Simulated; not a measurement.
C2H5BCl2 (`BCC(Cl)Cl`), relaxed with RKS PBE-D4/def2-SVP from a rough embedded geometry. The force threshold is 0.03 eV/Å; the program also tests the step.

Charge 0, multiplicity 1.

Start:

```xyz
10

B     0.778   -1.300    0.123
C    -0.476   -0.375    0.111
C    -0.139    1.093   -0.229
Cl    0.717    1.894    1.038
Cl   -1.699    2.001   -0.412
H     1.176   -1.839    1.059
H     1.446   -1.378   -0.901
H    -0.987   -0.412    1.097
H    -1.193   -0.817   -0.677
H     0.379    1.131   -1.210
```

Q: How much energy does the relaxation release, and in how many steps? (Estimate.)

A: The calculation gave: 8.20 kcal/mol, in 10 steps, 1 of them rejected.

Q: Which bonds change most? (An estimate is asked.)

A: the program gave: C3–Cl4 from 1.726 to 1.808 Å; B1–H6 from 1.152 to 1.217 Å; C2–H9 from 1.154 to 1.121 Å; C2–C3 from 1.544 to 1.516 Å.

Q: Give the relaxed structure. (Estimate.)

A: Computed: 
```xyz
10

B     0.825   -1.263    0.157
C    -0.443   -0.345    0.179
C    -0.234    1.076   -0.305
Cl    0.922    1.923    0.797
Cl   -1.784    1.992   -0.416
H     0.813   -2.317    0.765
H     1.795   -0.981   -0.521
H    -0.958   -0.343    1.163
H    -1.158   -0.864   -0.510
H     0.222    1.121   -1.310
```
